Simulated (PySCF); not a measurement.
## From orbital energies to the Hartree-Fock energy

System: CF, charge +1, singlet, at a GFN2-xTB geometry (a state made from the parent by changing its charge). Level: HF/def2-SV(P) (PySCF). Sums are taken with unrounded values, so a last digit can differ.

Occupied orbital energies (Eh, each doubly occupied): -26.86573, -11.88778, -2.23201, -1.38705, -1.22264, -1.22264, -0.96818. One-electron energy -232.29461 Eh, nuclear repulsion 25.20492 Eh.

Task: Work out the total energy, and say why twice the sum of orbital energies isn't the electronic energy.

Result: Twice the sum of the occupied levels is -91.57205 Eh. It holds the one-electron energy once and the electron-electron energy twice, since each pair is counted from both sides: 2Σε = E1 + 2 E2. So E2 = (-91.57205 - (-232.29461))/2 = 70.36128 Eh, and E = E1 + E2 + E_nuc = -136.72842 Eh. PySCF's converged energy is -136.72842 Eh.
